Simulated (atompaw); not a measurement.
Building the PAW (atompaw) potential for palladium (Pd) (PBEsol, scalar-relativistic).

- Element: Pd (Z = 46)
- Generator: atompaw 4.2.0.5
- Type: PAW
- Functional: PBEsol
- Relativity: scalar-relativistic
- Frozen core: [Kr]
- Valence charge: 10
- Reference configuration: 4d10 5s0
- Partial waves: 5s (bound, empty): rc 2.85 bohr; 5s channel at 0.1 Ry: rc 2.85 bohr; 5p channel at 0.25 Ry: rc 2.85 bohr; 5p channel at 0.7 Ry: rc 2.85 bohr; 4d (bound): rc 1.20 bohr; 4d channel at 0.25 Ry: rc 1.20 bohr
- Local potential: vpsmatchnc scheme with l = 3 at 0 Ry, radius 2.75 bohr
- Core correction: smooth core density matched at 1.50 bohr
- Augmentation charge: sinc compensation charge, radius 2.40 bohr; PAW radius 2.85 bohr; waves and projectors: custom rrkj gramschmidtortho

All-electron outer shells of the reference configuration (PBEsol, scalar-relativistic, ld1.x):

| shell | level (eV) | outermost node (bohr) | outermost maximum (bohr) |
| --- | --- | --- | --- |
| 4p | -51.14 | 0.46 | 0.91 |
| 4d | -4.05 | 0.45 | 1.10 |
| 5s | -3.30 | 1.15 | 2.67 |

Task: Does the generator finish with these settings?

Result: Yes, a potential is produced.

Task: Estimate the cutoffs (Ry, on a coarse ladder) from which the occupation-weighted sum of valence levels, in a spherical-Bessel basis at the reference potential, stays within 10 and 1 mRy of its value at 400 Ry.

Result: 70 Ry and 140 Ry.

Task: What does a ghost test show?

Result: Ghost state, extra bound levels that the all-electron valence spectrum of the same l lacks: s at -69.3 eV. A true bound ghost makes a file unfit for plane-wave use.

Task: Is the overlap operator S = 1 + Σ q|β⟩⟨β| positive definite (Bessel basis up to 400 Ry)?

Result: Yes: its lowest eigenvalue is 0.22 (s channel).

Run time: the atompaw run behind this took 5.2 s of wall time on one thread (processor not recorded).
